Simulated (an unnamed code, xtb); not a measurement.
One start relaxed at several levels (xtb for GFN2-xTB, else the unnamed code in def2-TZVP; correlated levels with the program's default frozen cores; the unnamed code runs restricted): CH4Cl2Si (intended: SMILES C[SiH](Cl)Cl), force-field geometry of the drawing.

```xyz
8

C      0.2150    -0.8052     0.6099
Si    -0.1153     0.7281    -0.4020
Cl     0.8222     0.5486    -2.2655
Cl    -2.1788     0.9509    -0.6769
H     -0.1856    -1.6925     0.0780
H      1.3083    -0.9232     0.7555
H     -0.2817    -0.7101     1.5972
H      0.4159     1.9035     0.3037
```
Charge 0, spin multiplicity 1.

MP2 started from a stationary point reached with B3LYP (VWN5)/def2-TZVP. Bonds are judged by distance (1.2 times the sum of covalent radii, 1.32 for bridging hydrogen, 1.5 where pieces are held stiffly; atoms across a flat four-ring of two O, N, S or halogen bridges, and doubly bridged s-block atoms, are not joined).

| level | first stationary point | lowering from it (kcal/mol) | final structure | point group | Cl–Si bonds (Å) | C–Si bonds (Å) | C–H bonds (Å) | lowest mode (cm⁻¹) | rough cost (core-s, shared machine) |
|---|---|---|---|---|---|---|---|---|---|
| GFN2-xTB | minimum | 0.0 | same bonds | Cs | 2.021 | 1.897 | 1.086 to 1.088 | 110 | - |
| PBE | minimum | 0.0 | same bonds | Cs | 2.066 | 1.860 | 1.099 to 1.100 | 155 | 200 |
| B3LYP (VWN5) | minimum | 0.0 | same bonds | Cs | 2.064 | 1.855 | 1.091 to 1.092 | 162 | 400 |
| MP2 | minimum | 0.0 | same bonds | Cs | 2.049 | 1.848 | 1.091 to 1.092 | 175 | 900 (from a pre-relaxed start) |
